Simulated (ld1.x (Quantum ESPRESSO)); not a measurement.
**tellurium: excitation energies, all-electron against RRKJ**

```
Element                 : Te (Z = 52)
Generator               : ld1.x (Quantum ESPRESSO) 7.5
Type                    : norm-conserving RRKJ (Kleinman–Bylander form)
Functional              : LDA (PZ)
Relativity              : scalar-relativistic
Frozen core             : [Ar] 3d10
Valence charge          : 24
Reference configuration : 4s2 4p6 4d10 5s2 5p3 (charge +1)
Partial waves           : 4p (bound): rc 1.35 bohr; 4d (bound): rc 1.25 bohr; 4s (bound): rc 1.25 bohr
Local potential         : the s channel
Core correction         : Bessel-smoothed model core inside 1.20 bohr
```

Occupied shells without a wave of their own: 5p, 5s. They enter only through the test configuration that unscreens the potential, and ld1.x also counts them in the model core charge.

Energies are relative to the spin-unpolarised reference configuration 4s2 4p6 4d10 5s2 5p3; without spin polarisation the order of configurations can differ from experiment. Spin-polarised rows fill each open shell by Hund’s rule, majority spin first.

ld1.x takes every shell without a wave as core, so the model core holds the 5p, 5s electrons as well and exchange and correlation see them twice. This cancels in the reference configuration, but the file is broken for other ones, and its errors say nothing about a proper core correction.

```tsv
valence configuration	charge	ΔE all-electron (eV)	error AE − PS (meV)
4s2 4p6 4d10 5s2 5p4	0	-9.916	+1379
4s2 4p6 4d10 5s2 5p2	+2	18.174	-2437
4s2 4p6 4d10 5s2 5p1	+3	45.406	-6071
4s1 4p6 4d10 5s2 5p4	+1	163.056	+2674
4s2 4p6 4d10 5s2 5p4.3	-0.3	-11.432	+1606
4s2 4p6 4d9 5s2 5p4	+1	39.397	+2556
4s2 4p6 4d10 5s2 5p0	+4	82.312	-11089
4s2 4p6 4d10 5s2 5p3 (spin-polarised)	+1	-1.311	-350
4s2 4p6 4d10 5s2 5p4 (spin-polarised)	0	-10.395	+1273
```

These tests converged, but a pseudo level misses the all-electron one widely, so the file describes the atom poorly there or has found another state: 4s2 4p6 4d10 5s2 5p4: 5s by 4.7 eV; 4s2 4p6 4d10 5s2 5p2: 5s by 7.2 eV; 4s2 4p6 4d10 5s2 5p1: 5s by 8.6 eV; 4s1 4p6 4d10 5s2 5p4: 5s by 6.4 eV; 4s2 4p6 4d10 5s2 5p4.3: 5s by 4.4 eV; 4s2 4p6 4d9 5s2 5p4: 5s by 6.1 eV; 4s2 4p6 4d10 5s2 5p0: 5s by 10.3 eV.

The potential misses its own reference levels by up to 5.9 eV, so it is not fit for use.

Cost: the calculation behind this took 2.5 s of wall time on one thread (processor not recorded).
